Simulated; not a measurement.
In(H)2(F)(AsH3) (AsFH5In), SMILES [AsH3].[InH2][F] (of its parts, which are bonded in the computed structure), neutral, multiplicity 1.

Coordinates come from a B3LYP-D3(BJ)/def2-SVP optimisation. The structure was generated by enumeration; whether it is a known compound was not checked. The def2 effective core potentials stand for the cores of In; spin–orbit coupling is left out.

Two levels are set side by side: PBE/def2-SVPD and PBE0/def2-SVPD. Energy differences of separate SCF runs at the same geometry; the states with an electron removed or added have multiplicity 2 and 2. Differences are taken from unrounded values.

| quantity | PBE0 | PBE | PBE minus PBE0 |
|---|---|---|---|
| vertical ionisation energy (eV) | 10.24 | 9.81 | -0.44 |
| vertical singlet–triplet gap (eV) | 5.72 | 5.23 | -0.49 |
